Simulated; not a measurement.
Reactions of CH6ClNSSi (`N[SiH](S)CCl`).

Calculated with an electronic-structure code (gas phase, PBE0-D4/def2-TZVP geometries, no zero-point term in ΔE). CCSD(T)/CBS adds triple-zeta CCSD(T) − MP2 to the extrapolated MP2 energy (def2 sets, frozen cores). This one scheme is used for every species, atoms too. DFT in def2-TZVPP. Open shells (•) are unrestricted, without spin–orbit coupling. Spin–orbit coupling would lower the free atoms: a little for C, Cl, S, Si. def2 core potentials past Kr. Bonds to Ge, Sn are less sure, by a few kJ/mol each and by 10 to 20 or more in all where they break to atoms, as the def2 sets lack core-valence functions. Scalar relativity is left out up to krypton. Each species was taken in one conformer, which may not be the lowest.

| reaction | MP2/CBS(def2) (kcal/mol) | ωB97X-V (kcal/mol) | ωB97M-V (kcal/mol) | r2SCAN-D4 (kcal/mol) |
| --- | --- | --- | --- | --- |
| `N[SiH](S)CCl` + `O[SiH3]` → `O[SiH2]CCl` + `N[SiH2]S` | 1.8 | 1.1 | 1.2 | 1.1 |
| `N[SiH](S)CCl` → C• + Cl• + 6 H• + N• + S• + Si• | 899.2 | 892.3 | 892.5 | 886.8 |
| `N[SiH](S)CCl` + `[CH3][Sn]([F])([F])[Cl]` → `N[SiH](Cl)CCl` + `[CH3][Sn]([F])([F])[SH]` | -4.5 | -4.0 | -4.4 | -4.1 |
| `N[SiH](S)CCl` + H–F → `N[SiH](F)S` + `CCl` | -35.1 | -37.4 | -36.9 | -37.5 |
| `N[SiH](S)CCl` + `N=C([SiH3])Cl` → `N[SiH](S)Cl` + `N=C([SiH3])CCl` | -27.1 | -26.2 | -26.0 | -24.6 |
| `N[SiH](S)CCl` + `FC[SiH2]F` → `N[SiH2]S` + `FC[SiH](F)CCl` | 1.7 | 0.8 | 0.9 | 1.0 |
| `N[SiH](S)CCl` + `C[O][GeH]([CH3])[SiH3]` → `N[SiH]([SiH3])CCl` + `C[O][GeH]([CH3])[SH]` | 7.6 | 6.3 | 7.4 | 7.1 |
| `N[SiH](S)CCl` + `N=C([SiH3])[SiH3]` → `N[SiH]([SiH3])S` + `N=C([SiH3])CCl` | 4.0 | 2.1 | 4.2 | 1.4 |
| `N[SiH](S)CCl` + HCl → `S[SiH](Cl)CCl` + NH₃ | -10.4 | -9.2 | -9.3 | -9.6 |
| `N[SiH](S)CCl` + H₂O → `N[SiH](O)S` + `CCl` | -24.2 | -25.7 | -25.3 | -25.8 |

(1) Give the CCSD(T)/CBS values in the same order. (An estimate is asked.)

Largest T1 diagnostic: 0.013, for `N=C([SiH3])Cl`.

Answers

(1) The program gave: 1.2, 887.5, -4.2, -35.8, -26.3, 1.2, 7.1, 3.1, -9.5, -24.5 kcal/mol.

Wall-clock times of runs on species here (2 to 15 atoms): PBE0-D4/def2-TZVPP single point (25 runs), 0.15 to 13 s each on 2 to 4 threads, plus one NVIDIA H100 GPU for one of the runs; PBE0-D4/def2-TZVP vibrational analysis (20 runs), 0.8 s to 4.6 min each on 2 to 4 threads, plus one NVIDIA H100 GPU for one of the runs. They ran on various AMD EPYC, Arm Neoverse and Intel Xeon processors (where recorded). Some hosts and some GPUs were shared, and the program was a development build.
